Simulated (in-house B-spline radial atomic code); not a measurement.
**Ionising the californium ion Cf⁸⁺ with different functionals**

Computed with a B-spline radial code for spherical atoms: scalar-relativistic (spin-free X2C) Hamiltonian, Fermi nucleus of rms radius 5.84348 fm, spin-polarised at highest spin, spherical fractional occupations for the functionals, the average over the highest-spin determinants for Hartree-Fock. The ionisation energy is the difference of two self-consistent energies, [Rn] 5f4 → [Xe] 4f14 5d10 5f7 6s2 6p2, without Breit or QED terms; ε is the level of the shell that loses the electron (its least bound occupied spin orbital). The two configurations differ by more than the removed electron. There is no spin-orbit coupling in this Hamiltonian.

Hybrids are left out here: with spherical fractional occupations of an open shell their exact exchange keeps a self-interaction that integer-occupation calculations don't have.

```csv
method,rung,ΔSCF (eV),-ε(6p) (eV)
Hartree-Fock,Hartree-Fock,145.34,136.06
LDA VWN5,LDA,147.58,129.38
LDA PW92,LDA,147.59,129.38
LDA exchange-only,LDA,144.60,127.40
PBE,GGA,145.46,129.01
PBEsol,GGA,145.90,129.10
BLYP,GGA,146.72,128.80
RPBE,GGA,144.93,128.96
PW91,GGA,145.85,129.11
BP86,GGA,146.30,129.18
AM05,GGA,146.17,129.16
OLYP,GGA,?,?
TPSS,meta-GGA,145.16,129.10
SCAN,meta-GGA,146.60,129.84
r2SCAN,meta-GGA,144.49,129.62
M06-L,meta-GGA,141.56,128.55
revTPSS,meta-GGA,?,?
```

(1) What does OLYP give?

(2) What does revTPSS give?

(3) Among the functionals, which spreads more, the ΔSCF values or the orbital energies?

(4) How do they compare with the NIST value?

Results:

(1) ΔSCF 143.60 eV, and -ε(6p) = 129.31 eV.

(2) ΔSCF 145.22 eV, and -ε(6p) = 129.21 eV.

(3) The ΔSCF values: ΔSCF values span about 6.03 eV and the orbital energies 2.44 eV.

(4) NIST lists 133 eV ± 6 (tabulated theory, ground level to ground level). Errors run from +8.56 to +14.59 eV. The correlated functionals all miss on the same side by more than they spread, so the cause is common to them (spin-orbit coupling, Breit-QED terms, multiplet and fine-structure energies, or a listed next ion that isn't the cheapest removal here) and closeness doesn't rank the functionals. Hartree-Fock also lacks correlation.

Time and hardware: 17 timed runs behind this took 0.51 to 5.8 s of wall time each (median 0.55 s), on one thread (processor not recorded).
